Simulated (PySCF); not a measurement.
¹⁹F chemical shifts

Theoretical values (PySCF 2.14): GFN2-xTB structure, NMR shieldings at PBE0/pcSseg-1/GIAO. One computed conformer, relativity neglected, rapidly exchanging positions averaged, in vacuum.

Shieldings were converted by a linear fit to measured shifts: ¹⁹F (scatter 6.0 ppm rms, 7.0 ppm with the 5 outliers that the fit left out vs CFCl3, solution or neat liquid, with a term for F on sp3 carbon). A few per cent of atoms miss by over 2 rms, more outside the fitted compound classes.

Question: Give the ¹⁹F shifts of `C=N/C=C(/F)OC(F)(F)F`, `C=CC[C@@H]1O[C@@]1(F)CCl`, `FC(F)(F)[P@]1(=S)C[C@H]([SiH3])C1`, `Cn1nc(C(F)(F)F)cc1Cl`.

Answer: 
```
                                                        compound                              environment  δ (ppm)
[CH2:1]=[N:2]/[CH:3]=[C:4](/[F:5])[O:6][C:7]([F:8])([F:9])[F:10]  F8/9/10: fluorine of an OCF3 group (×3)    -54.2
[CH2:1]=[N:2]/[CH:3]=[C:4](/[F:5])[O:6][C:7]([F:8])([F:9])[F:10]                     F5: vinylic fluorine   -104.5
                                        C=CC[C@@H]1O[C@@]1(F)CCl                fluorine on an sp3 carbon   -153.7
                               FC(F)(F)[P@]1(=S)C[C@H]([SiH3])C1             fluorine of a CF3 group (×3)    -74.7
                                            Cn1nc(C(F)(F)F)cc1Cl             fluorine of a CF3 group (×3)    -63.6
```

Question: Match the shifts -68.1, -147.5, -171.6 ppm to `Fc1ccccn1`, `C[C@H]1C=COC(OCF)=C1`, `C=CC[C@](C)(F)C(=O)Cl`.

Answer: -68.1: Fc1ccccn1 (aryl fluorine); -147.5: C=CC[C@](C)(F)C(=O)Cl (fluorine on an sp3 carbon); -171.6: C[C@H]1C=COC(OCF)=C1 (fluorine on an sp3 carbon).

Timing: 7 timed runs behind this (PBE0/pcSseg-1 NMR shielding; inputs of 11 to 19 atoms) took 11 s to 3.2 min of wall time each (median 33 s), on one thread of Arm Neoverse V1 or Arm Neoverse V2 (where recorded). Some hosts were shared with other jobs, which can slow a run.
